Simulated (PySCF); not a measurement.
# MP2, SCS-MP2 and SOS-MP2 from spin components

System: C₄H₅ (SMILES C1[C@-]2C[C@H]12), charge -1, singlet, geometry from GFN2-xTB. Level: MP2/aug-cc-pVDZ run with PySCF. Sums are taken with unrounded values, so a last digit can differ.

PySCF was given this input:
```python
from pyscf import gto, scf, mp

mol = gto.Mole()
mol.atom = '''
    C     0.018388    1.092612    0.317932
    C     0.043221   -1.098873    0.292968
    C     0.863642    0.014546   -0.417822
    C    -0.646975   -0.002427   -0.430534
    H    -0.115419    1.126840    1.415201
    H    -0.006769    2.101571   -0.114359
    H    -0.089492   -1.161107    1.389138
    H     0.040819   -2.098035   -0.162198
    H    -1.498802   -0.004419   -1.103040
'''
mol.basis = 'aug-cc-pvdz'
mol.charge = -1
mol.spin = 0
mol.verbose = 3
mol.build()

mf = scf.RHF(mol)
mf.kernel()

pt = mp.MP2(mf)
pt.kernel()
print('E(MP2) = %.10f' % pt.e_tot)
```

It gave an SCF energy of -154.226620 Eh, a same-spin correlation energy of -0.153549 Eh and an opposite-spin one of -0.447243 Eh.

Task: Work out the MP2, SCS-MP2 (6/5 and 1/3) and SOS-MP2 (1.3 and 0) correlation and total energies.

Result: MP2: -0.447243 + (-0.153549) = -0.600792 Eh, total -154.827412 Eh, as the program printed. SCS-MP2: 1.2 × (-0.447243) + (-0.153549)/3 = -0.587875 Eh, total -154.814494 Eh. SOS-MP2: 1.3 × (-0.447243) = -0.581416 Eh, total -154.808036 Eh. Opposite spins carry 74 % of the MP2 correlation; same-spin pairs are already kept apart by exchange.
